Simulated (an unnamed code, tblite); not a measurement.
Removing and adding an electron: Cu(acac)(SMe2) (C7H13CuO2S). Charge 0, multiplicity 1. Geometry: PBE-D4/def2-SVP. The unnamed code, gas phase; energy differences of separate SCF runs; the oxidised species was run as a doublet alone; the reduced species was run as a doublet alone.

```xyz
24

Cu   -0.488    0.319   -0.720
O    -1.102    0.320    1.144
C    -0.281    0.499    2.109
C    -0.901    0.473    3.495
C     1.117    0.715    1.996
C     1.872    0.783    0.796
C     3.367    1.027    0.892
O     1.418    0.655   -0.394
H    -0.163    0.609    4.308
H    -1.671    1.269    3.567
H    -1.432   -0.491    3.642
H     1.672    0.848    2.935
H     3.726    1.143    1.932
H     3.628    1.937    0.313
H     3.908    0.185    0.413
S    -1.568   -0.013   -2.552
C    -2.808   -1.314   -2.202
C    -0.452   -0.947   -3.664
H    -2.327   -2.206   -1.757
H    -3.352   -1.587   -3.128
H    -3.512   -0.879   -1.468
H    -0.063   -1.853   -3.161
H    -0.981   -1.219   -4.600
H     0.391   -0.270   -3.894
```

The xTB rows come from tblite. Single mean-field runs in def2-TZVP are fitted with def2-universal-jkfit. HOMO above LUMO, or a gap near zero within one spin, warns that the state may not be the lowest or that an electron is smeared out.

```csv
level,−HOMO (eV),vertical IE (eV),−LUMO (eV),vertical EA (eV),HOMO–LUMO gap (eV),IE − EA (eV),remarks
GFN1-xTB,9.84,12.34,7.45,4.71,2.39,7.63,–
GFN2-xTB,8.48,11.74,6.62,4.10,1.86,7.64,–
PBE-D4/def2-TZVP,4.19,6.92,1.57,-0.70,2.63,7.62,"HOMO above zero (-1 doublet), gap within one spin near zero (-1 doublet)"
PBE0-D4/def2-TZVP,5.60,7.14,0.61,-0.91,4.99,8.05,HOMO above zero (-1 doublet)
BHLYP-D4/def2-TZVP,6.85,7.02,-0.50,-1.08,7.35,8.10,HOMO above zero (-1 doublet)
```

   A HOMO above zero means that the electron is unbound at that level or that self-interaction error raises the level; the energy of removing that electron tells which. Raw xTB energy differences between charge states are shifted by several eV; the methods need an empirical correction for them. Sets without diffuse functions give affinities that are too small. A negative affinity means that the extra electron isn't bound; its size then hangs on the basis.

Wall time of the runs with 24 atoms in the input: BHLYP-D4/def2-TZVP single point in the unnamed code (3 runs), 4.7 to 6 s each on one NVIDIA H100 GPU, with 2 threads; PBE-D4/def2-TZVP single point in the unnamed code (3 runs), 3 to 7.5 s each on one NVIDIA H100 GPU, with 2 threads; PBE0-D4/def2-TZVP single point in the unnamed code (3 runs), 4.1 to 16 s each on one NVIDIA H100 GPU, with 2 threads. They ran on 2 threads of AMD EPYC 7R13, plus one NVIDIA H100 GPU. The hosts and some GPUs were shared, and the unnamed code was a development build.
